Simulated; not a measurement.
Species: neutral meitnerium. Configuration: [Rn] 5f14 6d7 7s2 (a chosen configuration; the ground configuration is not known).

Method: scalar-relativistic Kohn-Sham, BLYP, spin-unpolarised, spherical densities, point nucleus; computed with a radial shooting solver on a logarithmic mesh with Libxc functionals.

Energy parts (eV):
| part | energy |
|---|---|
| total | -1189245.42 |
| kinetic | 1561199.26 |
| electron-nucleus | -3159413.10 |
| Hartree | 426679.13 |
| exchange-correlation | -17710.71 |

Orbitals (lengths in bohr, moments of r in powers of bohr):
\begin{tabular}{lrrr}
orbital & occ. & eigenvalue (eV) & <r^4> \\ \hline
1s & 2 & -179653.2 & 7.249e-08 \\
2s & 2 & -36089.48 & 9.006e-06 \\
2p & 6 & -27450.82 & 0.00001057 \\
3s & 2 & -9587.407 & 0.0003205 \\
3p & 6 & -7277.942 & 0.0004642 \\
3d & 10 & -5830.912 & 0.0003716 \\
4s & 2 & -2689.954 & 0.006035 \\
4p & 6 & -1943.854 & 0.009650 \\
4d & 10 & -1392.857 & 0.01175 \\
4f & 14 & -869.4085 & 0.01092 \\
5s & 2 & -673.9090 & 0.08968 \\
5p & 6 & -428.3973 & 0.1634 \\
5d & 10 & -230.7708 & 0.2887 \\
6s & 2 & -112.9967 & 1.719 \\
6p & 6 & -50.3929 & 4.676 \\
5f & 14 & -49.6355 & 0.8693 \\
7s & 2 & -8.0818 & 108.9 \\
6d & 7 & -5.7085 & 44.13 \\
\end{tabular}

The highest occupied level is 6d at -5.708 eV. The density falls to 0.001 e/bohr^3 at r = 4.56 bohr. Summed over all electrons, <r^2> = 82.31 bohr^2, which gives a Langevin (diamagnetic) susceptibility term of -65.2 x 10^-6 cm^3/mol.

Run time: the calculation behind this took 0.21 s of wall time on one thread (processor not recorded).
